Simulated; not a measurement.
Reactions of C2H8ClNOSi2 (`C=C[Si](N)(Cl)O[SiH3]`).

Program: an electronic-structure code. Geometries: PBE0-D4/def2-TZVP. ΔE: electronic, gas phase. CCSD(T)/CBS adds triple-zeta CCSD(T) − MP2 to the extrapolated MP2 energy (def2 sets, frozen cores). def2 core potentials past Kr. For Ga, Ge, Se, Sn outer-core shells are correlated without core-valence functions, which leaves a few kJ/mol of doubt a bond. Scalar relativity is left out up to krypton. One conformer a species, not always the lowest.

| reaction | MP2/CBS(def2) (eV) | CCSD(T)/CBS(def2) (eV) |
| --- | --- | --- |
| `C=C[Si](N)(Cl)O[SiH3]` + `CCS` → `[SiH3]CS` + `C=C[Si](N)(Cl)OC` | 1.83 | 1.76 |
| `C=C[Si](N)(Cl)O[SiH3]` + `C[Si](C)(F)S` → `C[Si](F)([SiH3])S` + `C=C[Si](N)(Cl)OC` | 2.33 | 2.20 |
| `C=C[Si](N)(Cl)O[SiH3]` + `CC(N)O` → `CC(O)N[SiH3]` + `C=C[Si](N)(O)Cl` | 0.65 | 0.66 |
| `C=C[Si](N)(Cl)O[SiH3]` + `[NH2][SnH3]` → `[SiH3][NH][SnH3]` + `C=C[Si](N)(O)Cl` | 0.50 | 0.50 |
| `C=C[Si](N)(Cl)O[SiH3]` + `[NH2][GaH2]` → `C=C[NH][GaH2]` + `N[SiH](Cl)O[SiH3]` | 0.48 | 0.48 |
| `C=C[Si](N)(Cl)O[SiH3]` + `[SiH3][O][GeH]` → `C=C[SiH](N)Cl` + `[SiH3][O][Ge][O][SiH3]` | -0.10 | -0.06 |
| `C=C[Si](N)(Cl)O[SiH3]` + `[SiH3][NH][GeH3]` → `[SiH3][N]([SiH3])[GeH3]` + `C=C[Si](N)(O)Cl` | 0.47 | 0.49 |
| `C=C[Si](N)(Cl)O[SiH3]` + `CC(=O)O` → `C=COC(C)=O` + `N[SiH](Cl)O[SiH3]` | 0.85 | 0.80 |
| `C=C[Si](N)(Cl)O[SiH3]` + `NC(Cl)=[Se]` → `[SiH3]NC(Cl)=[Se]` + `C=C[Si](N)(O)Cl` | 0.59 | 0.61 |
| `C=C[Si](N)(Cl)O[SiH3]` + `NN[SiH3]` → `NN([SiH3])[SiH3]` + `C=C[Si](N)(O)Cl` | 0.54 | 0.55 |

Largest T1 diagnostic: 0.016, for `NC(Cl)=[Se]`.

Wall times of runs on species here (6 to 15 atoms): PBE0-D4/def2-TZVP relaxation (25 runs), 2.3 s to 2.7 min each on 2 to 4 threads, plus one NVIDIA H100 GPU for 5 of the runs; PBE0-D4/def2-TZVP vibrational analysis (20 runs), 11 s to 4 min each on 2 to 4 threads, plus one NVIDIA H100 GPU for 2 of the runs. They ran on various AMD EPYC, Arm Neoverse and Intel Xeon processors (where recorded). Some hosts and some GPUs were shared, so the times are rough. The program was a development build.
